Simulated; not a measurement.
System: C4H10OSi, net charge 0, singlet state. 
Structure (B3LYP-D3(BJ)/def2-TZVP minimum search):
```
C
H 1 1.0916
H 1 1.0918 2 109.43
C 1 1.5031 2 109.17 3 -122.65
O 4 1.2126 1 121.63 2 -34.23
C 4 1.5122 5 121.69 1 178.18
H 6 1.0874 4 110.14 5 -7.39
H 6 1.0924 7 110.17 4 122.31
H 6 1.0934 7 109.46 8 117.38
Si 1 1.9014 2 107.08 3 117.27
H 10 1.4838 1 107.68 2 -66.05
H 10 1.4853 11 108.01 1 116.71
C 10 1.8673 11 111.32 12 121.76
H 13 1.0910 10 110.43 11 175.10
H 13 1.0915 14 108.61 10 -122.04
H 13 1.0916 14 107.71 15 -116.96
```
Charge 0, spin multiplicity 1.

Total electronic energies in hartree. Correlated levels leave the core frozen unless marked. Spin-orbit coupling is left out. Non-relativistic. CBS marks a two-point X^-3 extrapolation of the correlation energy; Hartree-Fock from the larger set.

```tsv
level	program	energy (Eh)
HF/aug-cc-pV(D+d)Z	unnamed code	-521.14170
HF/cc-pV(D+d)Z	unnamed code	-521.12780
PBE0-D3(BJ)/def2-TZVPD	unnamed code + dftd3	-522.88919
PBE0/def2-TZVPD	unnamed code	-522.87731
HSE06/def2-TZVPD	unnamed code	-522.85731
B2PLYP/def2-TZVPD	unnamed code	-522.94949
RPA@PBE/cc-pV(Q+d)Z	unnamed code	[?]
SCS-MP2/STO-3G	unnamed code	-515.23997
SCS-MP2/6-31G	unnamed code	-521.48330
SCS-MP2/cc-pVTZ	unnamed code	-522.25109
CCSD/cc-pwCVTZ	unnamed code	-522.32113
CCSD(T)/aug-cc-pV(T+d)Z	unnamed code	-522.37417
CCSD(T)/cc-pV(T+d)Z	unnamed code	-522.35218
CCSD(T)/cc-pVTZ	unnamed code	-522.34884
CCSD(T)/CBS(cc-pV(T+d)Z,cc-pV(Q+d)Z)	unnamed code	-522.4802
```

Q: Fill in the missing entries.

A: 
- RPA@PBE/cc-pV(Q+d)Z, energy (Eh): -523.03184
